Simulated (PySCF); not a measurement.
# ³³S chemical shifts

PySCF 2.14.0 with density-fitted response routines calculation with shielding tensors at PBE0/pcSseg-1 (GIAO) and geometry from GFN2-xTB; non-relativistic Hamiltonian, a single conformation, equivalent nuclei averaged, in vacuum.

Shieldings were converted by a linear fit to measured shifts: ³³S (scatter 33.3 ppm rms vs sulfate, solution or neat liquid). Occasional misses reach two or three times the rms, and more in compound classes unlike the fitted ones.

(1) Give the ³³S shifts of `CS[Si@@H](F)C[C@H](C)[SiH3]`, `CCP(CC)CSC`, `CC[Si@H](CF)SC[SiH3]`, `CCCC[P@H](=S)CC`.

(2) Order these by ³³S shift, lowest first.
A. FC(F)(F)c1nnsc1C1CC1
B. C[C@@H](CS)[Si@H](F)C[SiH3]
C. C[C@H](S)C[SiH2][SiH2]CF
D. O=S(=O)(Cl)C1CCCC1
E. CC(C)CP(C)(C)=S
F. CSc1pcpc(SC)p1

## Answers

(1) 
```tsv
compound	environment	δ (ppm)
CS[Si@@H](F)C[C@H](C)[SiH3]	sulfur bonded to C, Si	-455
CCP(CC)CSC	sulfide sulfur	-387
CC[Si@H](CF)SC[SiH3]	sulfur bonded to C, Si	-508
CCCC[P@H](=S)CC	sulfur bonded to P	-618
```

(2) E (-549 ppm, sulfur bonded to P), B (-427 ppm, thiol sulfur), C (-320 ppm, thiol sulfur), F (-194 ppm, sulfide sulfur), D (38 ppm, sulfonyl sulfur), A (184 ppm, aromatic ring sulfur).

Timing: 10 timed runs behind this (PBE0/pcSseg-1 NMR shielding; inputs of 17 to 23 atoms) took 34 s to 2.4 min of wall time each (median 54 s), on one thread of various Arm Neoverse and Intel Xeon processors (where recorded). Some hosts were shared with other jobs, which can slow a run.
